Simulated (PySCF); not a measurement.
From one molecule to another.

First species: B(NMe3)Cl3, C3H9BCl3N.
Structure used (PBE0-D3(BJ)/def2-SVP), in Å, numbered top down from 1:
```
atom  x, y, z in Å
B1     0.0000    0.0153   -1.5911
N2    -0.0014   -0.0007    0.0700
C3     0.6529    1.2232    0.5912
C4    -1.3939   -0.0527    0.5763
C5     0.7341   -1.1873    0.5691
H6     0.6476    1.1964    1.6901
H7     0.1056    2.0994    0.2265
H8     1.6811    1.2618    0.2147
H9    -1.9355    0.8269    0.2116
H10   -1.8769   -0.9564    0.1890
H11   -1.3787   -0.0659    1.6752
H12    0.2506   -2.0911    0.1822
H13    1.7642   -1.1460    0.1986
H14    0.7209   -1.1851    1.6680
Cl15   1.7526    0.0765   -2.1351
Cl16  -0.9253    1.5110   -2.1224
Cl17  -0.8265   -1.5258   -2.1535
```

Second species: Propyl acetate, C5H10O2.
Numbering: `[CH3:1][CH2:2][CH2:3][O:4][C:5]([CH3:6])=[O:7]` (hydrogens: H8, H9, H10 on C1; H11, H12 on C2; H13, H14 on C3; H15, H16, H17 on C6)

Levels: wB97X-D/def2-SVPD for HOMO energy, LUMO energy, HOMO–LUMO gap and static isotropic polarisability; TDDFT wB97X-D/def2-SVPD for lowest singlet excitation; TDA wB97X-D/def2-SVPD for lowest triplet excitation (Tamm–Dancoff). Geometries: PBE0-D3(BJ)/def2-SVP. All species are isolated and taken at one optimised geometry, non-relativistic unless stated. Electronic properties by PySCF.

The conformers computed, where there is a choice (atom-mapped SMILES and torsion angles):
- `[CH3:1][CH2:2][CH2:3][O:4][C:5]([CH3:6])=[O:7]`: C1–C2–C3–O4 176°, C2–C3–O4–C5 84°, C3–O4–C5–C6 179°

```csv
property,column X,column Y
HOMO energy,-9.96 eV,-9.78 eV
LUMO energy,2.12 eV,1.73 eV
HOMO–LUMO gap,12.08 eV,11.51 eV
lowest singlet excitation,5.99 eV,7.89 eV
lowest triplet excitation (Tamm–Dancoff),5.51 eV,7.76 eV
static isotropic polarisability,69.0 au,97.8 au
```

Q: Which column belongs to which species?

A: Column X is the second species and column Y the first. The first has 17 atoms and 90 electrons, the second 17 and 56.

Q: How does each property change from the first species to the second?

A: HOMO energy -0.18 eV; LUMO energy +0.39 eV; HOMO–LUMO gap +0.57 eV; lowest singlet excitation -1.90 eV; lowest triplet excitation (Tamm–Dancoff) -2.25 eV; static isotropic polarisability -28.8 au.

On the first: The principal polarisabilities are 97.4, 97.4 and 98.6 au; their mean is the isotropic value. The polarisability is 14.50 Å³ as a volume (1 au = 0.148185 Å³), or 1.09 au for each of the 90 electrons.

On the second: S1 lies 6.09 eV below the HOMO–LUMO gap; its leading configuration is HOMO→LUMO, weight 0.92. The principal polarisabilities are 58.7, 65.2 and 83.2 au; their mean is the isotropic value.

Timing: of two timed runs behind this (TDDFT wB97X-D/def2-SVPD; inputs of 17 atoms), the shorter took 1.9 min of wall time and the longer 4.5 min, on one thread of Arm Neoverse V1 (where recorded). Some hosts were shared with other jobs.
